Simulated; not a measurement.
Reactions of `[AlH2][SiH2][SiH2][SiH3]`.

Program: an electronic-structure code. Geometries: PBE0-D4/def2-TZVP. ΔE: electronic, gas phase. CCSD(T)/CBS adds triple-zeta CCSD(T) − MP2 to the extrapolated MP2 energy (def2 sets, frozen cores). This one scheme is used for every species. Elements past krypton have def2 core potentials. For Te outer-core shells are correlated without core-valence functions, which leaves a few kJ/mol of doubt a bond. One conformer a species, not always the lowest. Close contacts that the SMILES don't draw, and that count in the energies: H···Al 2.01 Å in `[AlH2][SiH2][SiH2][SiH3]`; Al···Te 2.86 Å in `O=C[Te][SiH2][AlH2]`.

Order these by ΔE at CCSD(T)/CBS, lowest first. (Estimate.)
A. `[AlH2][SiH2][SiH2][SiH3]` + `BOC[SiH3]` → `B[SiH2][SiH2][SiH3]` + `[AlH2][O]C[SiH3]`
B. `[AlH2][SiH2][SiH2][SiH3]` + `[AlH2][SH]` → `[AlH2][S][AlH2]` + trisilane
C. `[AlH2][SiH2][SiH2][SiH3]` + `CO[Si](O)(O)O` → `CO[Si](O)(O)O[SiH3]` + `[AlH2][SiH2][SiH3]`
D. `[AlH2][SiH2][SiH2][SiH3]` + PH₃ → `[AlH2][SiH2]P` + disilane
E. `[AlH2][SiH2][SiH2][SiH3]` + `C=C=C` → `C=C=C[SiH2][SiH3]` + `[AlH2][SiH3]`
F. `[AlH2][SiH2][SiH2][SiH3]` + `NCF` → `FCN[SiH3]` + `[AlH2][SiH2][SiH3]`
G. `[AlH2][SiH2][SiH2][SiH3]` + `O=C[TeH]` → `O=C[Te][SiH2][AlH2]` + disilane

B (-1.06 eV), C (-0.96 eV), G (-0.66 eV), F (-0.22 eV), D (+0.07 eV), E (+0.18 eV), A (+0.49 eV).

Largest T1 diagnostic: 0.016, for `O=C[TeH]`.

Wall times of runs on species here (4 to 15 atoms): PBE0-D4/def2-TZVP relaxation (20 runs), 2.5 s to 2.6 min each on 2 to 4 threads, plus one NVIDIA H100 GPU for one of the runs; PBE0-D4/def2-TZVP vibrational analysis (18 runs), 8.5 s to 4 min each on 2 to 4 threads. They ran on various AMD EPYC, Arm Neoverse and Intel Xeon processors (where recorded). Some hosts and some GPUs were shared, so the times are rough. The program was a development build.
